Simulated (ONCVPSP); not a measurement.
Fr, ONCV: configuration errors across variants

francium, optimised norm-conserving Vanderbilt (ONCV), made with ONCVPSP 4.0.1 (PBEsol, scalar-relativistic). Core [Xe] 4f14 5d10, reference 6s2 6p6 7s0.5 (charge +0.5). Waves: 6s+7s: rc 2.25 bohr, ncon 5, nbas 9, qcut 4.3 1/bohr, 3 projectors, debl 2.6 Ha; 6p: rc 2.80 bohr, ncon 4, nbas 8, qcut 5.7 1/bohr, 1 projector; d scattering state at 0.2 Ha: rc 2.65 bohr, ncon 5, nbas 8, qcut 4 1/bohr, 1 projector. Local part: polynomial inside 1.45 bohr (lpopt 3, dvloc0 1 Ha). Core correction: Teter function, fcfact 2.75, rcfact 1.1.

In the d channel the program set the typed energies aside and used 0.050 Ha.

All-electron excitation energies from the reference (eV): (1) 6s2 6p6 7s1 -1.521; (2) 6s2 6p6 7s0 2.450; (3) 6s2 6p6 7s0 7p1 0.072; (4) 6s2 6p6 6d0.5 7s0.5 -0.551.

4 further variants failed, have other tests or too few solved ones, and are left out.

Errors AE − PS in meV (a dash: test not solved or not reliable):

| change | (1) | (2) | (3) | (4) | bound ghosts | GHOST(+) flags above zero |
| --- | --- | --- | --- | --- | --- | --- |
| base | +0.1 | 0.0 | +18 | +0.2 | none | s, p |
| s: rc 2.38 | +0.1 | 0.0 | +18 | +0.2 | none | s, p |
| s: rc 2.64 | +0.1 | 0.0 | +18 | +0.2 | none | s, p |
| s: rc 2.8 | +0.1 | 0.0 | +18 | +0.2 | none | s, p |
| s: rc 3.04 | +0.1 | 0.0 | +18 | +0.2 | none | s, p |

**Question.** Give the same row for: s: rc 3.22.

**Answer.** +0.1, -0.1, +18, +0.2; bound ghosts: none; GHOST(+) flags above zero: s, p.

Timing: 5 timed runs behind this needed 6 to 6.5 s of wall time each (median 6.2 s), on one thread (processor not recorded).
